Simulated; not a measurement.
Results of a calculation; reference values are marked as such.
All-electron atom: the nobelium ion No25+ in [Xe] 4f14 5d9. Level of theory: scalar-relativistic Kohn-Sham, BLYP, spin-polarised, spherical densities, finite nucleus; open shells are filled with parallel spins first (spin-orbit coupling, left out, can overturn this in heavy ions); Fermi nuclear charge, rms radius 5.9 fm (estimated from 0.836 A^(1/3) + 0.57 fm) (a radial shooting solver on a logarithmic mesh with Libxc functionals).

X-ray form factor f0, the Fourier transform of the density (f0(0) = 77):

sin(theta)/lambda (1/angstrom),f0 (electrons)
0.05,76.802
0.1,76.214
0.15,75.253
0.2,73.948
0.25,72.334
0.3,70.456
0.4,66.102
0.5,61.288
0.6,56.386
0.8,47.378
1,40.198
1.25,33.560
1.5,28.512
2,20.912

The run behind this took 0.36 s of wall time on one thread (processor not recorded).
